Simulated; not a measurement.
Fractional charge and spin in the 6s shell of nobelium: the spin-up occupation runs from 0 to 1 and the spin-down occupation from 0 to 1; the fullest corner is No3+, [Xe] 4f14 5d10 5f(up 6.5, down 6.5) 6p6 6s(up 1, down 1). Method: scalar-relativistic Kohn-Sham, LDA (Slater exchange, Perdew-Wang correlation), spin-polarised, spherical densities, finite nucleus; Fermi nuclear charge, rms radius of each element as measured or else 0.836 A^(1/3) + 0.57 fm; computed with a radial shooting solver on a logarithmic mesh with Libxc functionals. Energy (eV) minus the two flat planes that join the four corners (they meet along the diagonal where the two added fractions sum to one electron); zero is where a piecewise linear energy would lie.

| down \ up | 0 | 0.25 | 0.5 | 0.75 | 1 |
|---|---|---|---|---|---|
| 0 | 0.000 | -1.530 | -2.035 | -1.522 | 0.000 |
| 0.25 | -1.530 | -1.989 | -1.431 | 0.135 | -1.467 |
| 0.5 | -2.035 | -1.431 | 0.180 | -1.378 | -1.949 |
| 0.75 | -1.522 | 0.135 | -1.378 | -1.905 | -1.456 |
| 1 | 0.000 | -1.467 | -1.949 | -1.456 | 0.000 |

Corners above the fullest one (they belong to No4+ and the next ion): (up 1, down 0) 102.11 eV, (up 0, down 1) 102.11 eV, (up 0, down 0) 220.88 eV. With half an added electron in each spin the energy lies 0.180 eV from the planes, and with half an added electron in spin up alone -2.035 eV. The planes are only a guide here: the flat-plane condition holds for ground states with one frontier orbital, while this shell lies below other occupied shells, so the corners above the fullest one are inner-hole states and not the ground states of those ions.

Run times: 15 timed runs behind this took 0.41 to 0.43 s of wall time each (median 0.43 s), on one thread (processor not recorded).
